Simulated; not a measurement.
The numbers below are computed, except where a source is named.
All-electron atom: Po in [Xe] 4f14 5d9.75 6s2 6p4 6d0.25 (fractional occupations, a model configuration). Code: a radial shooting solver on a logarithmic mesh with Libxc functionals. Model: scalar-relativistic Kohn-Sham, LDA (Slater exchange, Perdew-Zunger correlation), spin-unpolarised, spherical densities, point nucleus.

Unscreened Slater integrals over Kohn-Sham orbitals (cm^-1). Empty in this configuration: 7s.

integral    value
F0(6d,6d)  9380.7
F2(6d,6d)  5001.3
F4(6d,6d)  3316.4
F0(6d,6p)   12347
F2(6d,6p)  788.20
G1(6d,6p)  333.70
G3(6d,6p)  198.49
F0(6d,6s)   12372
G2(6d,6s)  92.272
F0(6d,5d)   12392
F2(6d,5d)  193.30
F4(6d,5d)  36.437
G0(6d,5d)  15.967
G2(6d,5d)  19.330
G4(6d,5d)  15.678
F0(6d,7s)   12033
G2(6d,7s)  1318.0
F0(6p,6p)   72894
F2(6p,6p)   38927
F0(6p,6s)   82214
G1(6p,6s)   48996
F0(6p,5d)   91118
F2(6p,5d)   27310
G1(6p,5d)  9701.7
G3(6p,5d)  8372.4
F0(6p,7s)   38544
G1(6p,7s)  4393.3
F0(6s,6s)   97687
F0(6s,5d)  116160
G2(6s,5d)   22946
F0(6s,7s)   39598
G0(6s,7s)  1441.9
F0(5d,5d)  169280
F2(5d,5d)   88834
F4(5d,5d)   59605
F0(5d,7s)   40863
G2(5d,7s)  1279.1
F0(7s,7s)   30525

Derived for the open shells (J is the average intra-shell exchange parameter used in DFT+U). 5d: Racah B = F2/49 - 5 F4/441 = 1137 cm^-1, C = 35 F4/441 = 4731 cm^-1, C/B = 4.16, F4/F2 = 0.671, J = (F2 + F4)/14 = 10600 cm^-1. 6p: J = F2/5 = 7785 cm^-1. 6d: Racah B = F2/49 - 5 F4/441 = 64.47 cm^-1, C = 35 F4/441 = 263.2 cm^-1, C/B = 4.08, F4/F2 = 0.663, J = (F2 + F4)/14 = 594.1 cm^-1.

Cost: the run behind this took 0.33 s of wall time on one thread of Intel Xeon Platinum 8259CL. The host was shared with other jobs, which can slow a run.
